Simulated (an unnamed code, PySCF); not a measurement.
Energy difference R1 + 2 R2 → P1, each structure at its B3LYP-D3(BJ)/def2-TZVP stationary point, reached from a drawn start (curvature not checked).
R1, F2H2 (SMILES F.F) (charge 0, multiplicity 1):
```xyz
4

F     -1.48751    -0.75922     0.00000
H     -0.80583    -0.12384     0.00000
F      0.78378     0.73055     0.00000
H      1.50956     0.15251     0.00000
```
P1, F4H4 (SMILES F.F.F.F) (charge 0, multiplicity 1):
```xyz
8

F     -3.7252    -0.7777     0.0000
H     -2.9866    -0.2019     0.0000
F     -1.5401     0.7189     0.0000
H     -0.7358     0.2238     0.0000
F      0.6869    -0.5875     0.0000
H      1.5035    -0.1174     0.0000
F      3.0061     0.6195     0.0000
H      3.7913     0.1224     0.0000
```
R2: HF (SMILES F), charge 0, multiplicity 1.

P less R. No zero-point or thermal terms. One arrangement of each flexible species, with no search for the lowest. No counterpoise correction.

Cores are frozen in the correlated methods. CBS: X⁻³ extrapolation of the correlation energy, Hartree–Fock from the larger set.

Codes used: unnamed code; PySCF for the D3/D4 terms. No computed number here is a measurement.

PBE/def2-TZVPPD gives -13.83 kcal/mol for the reaction energy.

Question: How do the other levels lie against it? Give each less PBE: PBE-D3(BJ)/def2-TZVPPD, r2SCAN/def2-TZVPPD, B3LYP/def2-TZVPPD, wB97M-V/def2-TZVPPD, B2PLYP/def2-TZVPPD, MP2/CBS(aug-cc-pVTZ, aug-cc-pVQZ), MP2/CBS(aug-cc-pVTZ, aug-cc-pVQZ) + ΔCCSD(T)/aug-cc-pVTZ.

Answer: PBE-D3(BJ)/def2-TZVPPD -0.57; r2SCAN/def2-TZVPPD -0.36; B3LYP/def2-TZVPPD 0.89; wB97M-V/def2-TZVPPD 0.64; B2PLYP/def2-TZVPPD 0.75; MP2/CBS(aug-cc-pVTZ, aug-cc-pVQZ) 0.90; MP2/CBS(aug-cc-pVTZ, aug-cc-pVQZ) + ΔCCSD(T)/aug-cc-pVTZ 0.73 kcal/mol. 5 of 7 lie above PBE; the widest gap is to MP2/CBS(aug-cc-pVTZ, aug-cc-pVQZ).
